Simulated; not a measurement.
C8H16 can be A, `C[C@@H]1CCC[C@@H](C)C1`, or B, `C[C@@H]1CCC[C@H](C)C1`.

Gas-phase electronic energies from the program, PBE0-D4/def2-TZVP geometries. CCSD(T)/CBS is the MP2 limit (def2-TZVPP, def2-QZVPP) plus CCSD(T) − MP2 in def2-TZVPP, frozen cores. Functionals use def2-TZVPP. B3LYP here is the variant with VWN-RPA as its local correlation; programs differ in this.

**Question.** Which is lower in electronic energy at CCSD(T)/CBS, and by how much? (An estimate is asked.)

**Answer.** The program gave: B, by 7.3 kJ/mol.

**Question.** Give E(B) − E(A) in kJ/mol with B2PLYP, B3LYP-D4, MP2/def2-TZVPP, ωB97M-V, HF/def2-TZVPP, CCSD(T)/def2-TZVPP, B3LYP. (Best estimate.)

**Answer.** The program gave: B2PLYP -8.6, B3LYP-D4 -6.8, MP2/def2-TZVPP -6.7, ωB97M-V -7.1, HF/def2-TZVPP -10.8, CCSD(T)/def2-TZVPP -6.8, B3LYP -9.7. None reverses the order clearly.

Largest T1 diagnostic: 0.009.

In def2-TZVPP, CCSD(T) changes the Hartree–Fock value by +4.0 kJ/mol (the triples alone add +0.4 kJ/mol) and MP2 changes it by +4.1 kJ/mol.

Wall-clock times of runs on species here (24 atoms): MP2/def2-QZVPP single point (2 runs), 5.5 to 7 s each; CCSD(T)/def2-TZVPP single point (2 runs), 26 to 27 s each. They ran on one NVIDIA H100 GPU, with 4 threads of AMD EPYC 7R13. The hosts and some GPUs were shared, and the program was a development build.
